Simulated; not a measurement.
The numbers below are computed, except where a source is named.
Hs3+, 105 electrons, occupied as [Hg] 5f14 6p5 6d4 7s1 7d1 (not the ground configuration). Code: a radial shooting solver on a logarithmic mesh with Libxc functionals. Model: scalar-relativistic Kohn-Sham, XLYP, spin-polarised, spherical densities, point nucleus; open shells are filled with parallel spins first (spin-orbit coupling, left out, can overturn this in heavy ions).

Radial electron density D(r) = 4 pi r^2 rho(r):

| r (bohr) | D(r) (e/bohr) | spin D(r) |
|---|---|---|
| 0.00105 | 59.31 | 0.00302 |
| 0.001232 | 69.25 | 0.00348 |
| 0.001446 | 80.28 | 0.00397 |
| 0.00171 | 92.91 | 0.00451 |
| 0.002007 | 105.7 | 0.00502 |
| 0.002355 | 118.9 | 0.00552 |
| 0.002764 | 131.9 | 0.00597 |
| 0.003269 | 144.6 | 0.00639 |
| 0.003836 | 154.9 | 0.00673 |
| 0.004502 | 162.7 | 0.00704 |
| 0.005326 | 167.0 | 0.00747 |
| 0.00625 | 167.0 | 0.00817 |
| 0.007334 | 163.1 | 0.00951 |
| 0.008676 | 155.7 | 0.0121 |
| 0.01018 | 147.8 | 0.0163 |
| 0.01195 | 142.0 | 0.0228 |
| 0.01413 | 141.9 | 0.0324 |
| 0.01659 | 150.3 | 0.0439 |
| 0.01946 | 167.4 | 0.0563 |
| 0.02302 | 191.2 | 0.0681 |
| 0.02702 | 212.2 | 0.0761 |
| 0.03171 | 223.4 | 0.0810 |
| 0.03751 | 218.6 | 0.0881 |
| 0.04402 | 201.1 | 0.107 |
| 0.05165 | 182.5 | 0.149 |
| 0.0611 | 177.4 | 0.212 |
| 0.0717 | 192.0 | 0.261 |
| 0.08415 | 214.0 | 0.248 |
| 0.09875 | 221.0 | 0.145 |
| 0.1168 | 199.4 | 0.00450 |
| 0.1371 | 165.7 | -0.0156 |
| 0.1609 | 148.3 | 0.166 |
| 0.1903 | 158.3 | 0.435 |
| 0.2233 | 170.5 | 0.475 |
| 0.2621 | 155.9 | 0.223 |
| 0.31 | 113.9 | 0.0238 |
| 0.3638 | 78.29 | 0.296 |
| 0.4269 | 65.99 | 0.827 |
| 0.505 | 67.74 | 0.965 |
| 0.5926 | 64.84 | 0.493 |
| 0.6954 | 53.07 | 0.0928 |
| 0.8227 | 38.35 | 0.559 |
| 0.9654 | 27.32 | 1.85 |
| 1.133 | 19.40 | 3.28 |
| 1.34 | 13.09 | 4.19 |
| 1.573 | 8.479 | 4.19 |
| 1.846 | 5.159 | 3.46 |
| 2.183 | 2.850 | 2.35 |
| 2.562 | 1.516 | 1.40 |
| 3.007 | 0.8173 | 0.798 |
| 3.528 | 0.5210 | 0.519 |
| 4.174 | 0.3764 | 0.376 |
| 4.898 | 0.2484 | 0.248 |
| 5.748 | 0.1251 | 0.125 |
| 6.799 | 0.04235 | 0.0423 |
| 7.979 | 0.01014 | 0.0101 |
| 9.363 | 0.001477 | 0.00148 |
| 11.08 | 0.0001085 | 0.000109 |

D(r) has 5 maxima, at r = 0.00577, 0.0330, 0.0956, 0.225, 0.521 bohr, and minima at 0.0130, 0.0587, 0.163, 0.437 bohr, inside which lie 1.78, 10.60, 30.29, 62.92 electrons.

Run time: the calculation behind this took 0.48 s (wall time) on one thread (processor not recorded).
